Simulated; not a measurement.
`C[Si@H]1N[C@@H]1[GaH2]` + HI → `[GaH2][I]` + `C[SiH]1CN1`  (ligand exchange at a Ga–C bond)

Isolated molecules relaxed with PBE0-D4/def2-TZVP; ΔE leaves out vibrations. CCSD(T)/CBS adds triple-zeta CCSD(T) − MP2 to the extrapolated MP2 energy (def2 sets, frozen cores). DFT in def2-TZVPP. B3LYP here is the variant with VWN-RPA as its local correlation; programs differ in this. def2 core potentials past Kr. For Ga, I outer-core shells are correlated without core-valence functions, which leaves a few kJ/mol of doubt a bond. Scalar relativity is left out up to krypton.

| level | ΔE (kcal/mol) | difference from CCSD(T)/CBS |
| --- | --- | --- |
| PBE-D4 | -32.3 | 0.3 |
| r2SCAN-D4 | -33.8 | -1.2 |
| PBE0-D4 | -34.1 | -1.5 |
| B3LYP-D4 | -33.6 | -1.0 |
| ωB97X-V | -34.0 | -1.4 |
| ωB97M-V | -33.7 | -1.1 |
| B3LYP | -35.2 | -2.6 |
| HF/def2-TZVPP | -40.6 | -8.0 |
| SCS-MP2/def2-TZVPP | -33.2 | -0.6 |
| CCSD/def2-TZVPP | -33.1 | -0.5 |
| CCSD(T)/def2-TZVPP | -32.1 | 0.5 |
| MP2/def2-QZVPP | -33.2 | -0.6 |
| SCS-MP2/def2-QZVPP | -33.6 | -1.0 |
| HF/CBS(def2) | -40.6 | -8.0 |
| MP2/CBS(def2) | -33.4 | -0.8 |
| CCSD/CBS(def2) | -33.6 | -1.0 |
| CCSD(T)/CBS | -32.6 | 0 |

Largest T1 diagnostic among the species: 0.013.

The D4 term adds +1.6 kcal/mol with B3LYP and +0.9 kcal/mol with PBE0; it sums over pairs of atoms, weighted by their polarisabilities, and B3LYP, whose exchange is more repulsive, gets the larger term. From PBE to PBE0 (25 % exact exchange), in def2-TZVPP and without D4, ΔE moves by −1.7 kcal/mol. In def2-TZVPP, CCSD(T) changes the Hartree–Fock value by +8.6 kcal/mol (the triples alone add +1.0 kcal/mol) and MP2 changes it by +7.8 kcal/mol.

CCSD(T)/CBS has its own doubt, a few kJ/mol and more with outer-core shells, so smaller differences from it don't rank the levels.

Wall times of runs on species here (2 to 13 atoms): PBE-D4/def2-TZVPP single point (4 runs), 0.4 to 3.1 s each on 2 threads, plus one NVIDIA H100 GPU for one of the runs; CCSD(T)/def2-QZVPP single point, 2.6 s on 2 threads; wB97M-V/def2-TZVPP single point (4 runs), 1.2 to 13 s each on 2 threads, plus one NVIDIA H100 GPU for one of the runs; PBE0-D4/def2-TZVP vibrational analysis (3 runs), 3.6 s to 2.6 min each on 2 threads. They ran on AMD EPYC 7R13 or Arm Neoverse V2 (where recorded). Some hosts and some GPUs were shared, and the program was a development build.
